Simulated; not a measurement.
Reactions of CH5ClOSi (`CO[SiH2]Cl`).

Isolated molecules relaxed with PBE0-D4/def2-TZVP; ΔE leaves out vibrations. CBS: MP2 limit from def2 TZ/QZ plus the TZ coupled-cluster correction, frozen cores. This one scheme is used for every species. Functionals use def2-TZVPP. Scalar relativity is left out up to krypton. One conformer a species, not always the lowest.

```
                                                        reaction  PBE0-D4 (kcal/mol)  HF/CBS(def2) (kcal/mol)  CCSD/CBS(def2) (kcal/mol)  PBE-D4 (kcal/mol)  CCSD(T)/CBS(def2) (kcal/mol)
     `CO[SiH2]Cl` + `C[S][Zn][F]` → `CO[SiH](Cl)SC` + `[F][ZnH]`                 0.0                      6.6                        3.1               -0.6                           2.3
      `CO[SiH2]Cl` + `O[SiH](O)S` → `O[SiH](O)S[SiH2]Cl` + CH₃OH                 6.0                     13.7                        9.2                5.5                           8.4
                      `CO[SiH2]Cl` + CH₃NH₂ → `CN[SiH2]OC` + HCl                10.7                     12.3                       10.4               10.5                          10.2
           `CO[SiH2]Cl` + `O[SiH2]F` → `CO[SiH2][SiH](O)F` + HCl                28.7                     35.3                       31.7               27.1                          31.4
`CO[SiH2]Cl` + `C=CN[SiH2]Cl` → `C=CN([SiH2]Cl)[SiH2]Cl` + CH₃OH                11.3                     17.5                       12.1               11.3                          11.2
        `CO[SiH2]Cl` + `F[SiH](F)S` → `CO[SiH2]S[SiH](F)F` + HCl                 8.0                     13.4                        9.5                7.8                           8.7
    `CO[SiH2]Cl` + `C[SiH](S)Cl` → `C[SiH](Cl)S[SiH2]Cl` + CH₃OH                 6.4                     14.8                        9.6                6.0                           8.7
          `CO[SiH2]Cl` + acetic acid → `CC(=O)O[SiH2]Cl` + CH₃OH                 4.7                      5.4                        4.3                4.9                           4.1
 `CO[SiH2]Cl` + `CO[SiH](Cl)SC` → `CO[SiH2]SC` + `CO[SiH](Cl)Cl`                -1.1                     -0.2                       -0.7               -1.3                          -0.8
```

Largest T1 diagnostic: 0.018, for `[F][ZnH]`.

Wall-clock times of runs on species here (2 to 14 atoms): PBE0-D4/def2-TZVPP single point (22 runs), 0.2 to 15 s each on 2 to 4 threads, plus one NVIDIA H100 GPU for 7 of the runs; PBE-D4/def2-TZVPP single point (22 runs), 0.25 to 10 s each on 2 to 4 threads, plus one NVIDIA H100 GPU for 7 of the runs; PBE0-D4/def2-TZVP relaxation (22 runs), 0.65 s to 1.7 min each on 2 to 4 threads, plus one NVIDIA H100 GPU for 8 of the runs; PBE0-D4/def2-TZVP vibrational analysis (17 runs), 1.5 s to 3.6 min each on 2 to 4 threads, plus one NVIDIA H100 GPU for 3 of the runs. They ran on various AMD EPYC and Arm Neoverse processors (where recorded). Some hosts and some GPUs were shared, so the times are rough. The program was a development build.
